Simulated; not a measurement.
All-electron atom: Bi33+ in [Ar] 3d10 4s2 4p5.5 4d10 4f4 5f0.5 (fractional occupations, a model configuration). All-electron calculation, Dirac Kohn-Sham, PBE, spin-unpolarised, spherical densities, finite nucleus; open shells fill j = l - 1/2 first; Fermi nuclear charge, rms radius 5.5211 fm. Program: a radial shooting solver on a logarithmic mesh with Libxc functionals.

Normalised radial functions P(r) = r R(r) (large component), r in bohr:

| r | 4f5/2 | 4f7/2 | 5f5/2 |
|---|---|---|---|
| 0.0006898 | 0.0000 | 0.0000 | 0.0000 |
| 0.001029 | 0.0000 | 0.0000 | 0.0000 |
| 0.001523 | 0.0000 | 0.0000 | 0.0000 |
| 0.002254 | 0.0000 | 0.0000 | 0.0000 |
| 0.003336 | 0.0000 | 0.0000 | 0.0000 |
| 0.004976 | 0.0000 | 0.0000 | 0.0000 |
| 0.007364 | 0.0001 | 0.0001 | 0.0001 |
| 0.0109 | 0.0004 | 0.0003 | 0.0003 |
| 0.01613 | 0.0015 | 0.0013 | 0.0011 |
| 0.02406 | 0.0060 | 0.0052 | 0.0043 |
| 0.03561 | 0.0220 | 0.0199 | 0.0158 |
| 0.0527 | 0.0740 | 0.0690 | 0.0530 |
| 0.07799 | 0.2213 | 0.2105 | 0.1569 |
| 0.1164 | 0.5688 | 0.5502 | 0.3934 |
| 0.1722 | 1.1390 | 1.1163 | 0.7377 |
| 0.2548 | 1.6799 | 1.6659 | 0.8889 |
| 0.3771 | 1.6516 | 1.6564 | 0.2977 |
| 0.5582 | 0.9322 | 0.9463 | -0.9111 |
| 0.8327 | 0.2287 | 0.2356 | -1.2993 |
| 1.232 | 0.0171 | 0.0179 | -0.4958 |
| 1.824 | 0.0002 | 0.0002 | -0.0412 |

4f5/2: eigenvalue -1269.9 eV, 0 radial nodes, <r> = 0.363 bohr, 90 % of the charge inside 0.547 bohr. 4f7/2 (empty): eigenvalue -1261.7 eV, 0 radial nodes, <r> = 0.366 bohr, 90 % of the charge inside 0.551 bohr. 5f5/2: eigenvalue -737.65 eV, 1 radial node at r = 0.418 bohr, <r> = 0.748 bohr, 90 % of the charge inside 1.07 bohr.

The calculation behind this took 0.09 s of wall time on one thread (processor not recorded).
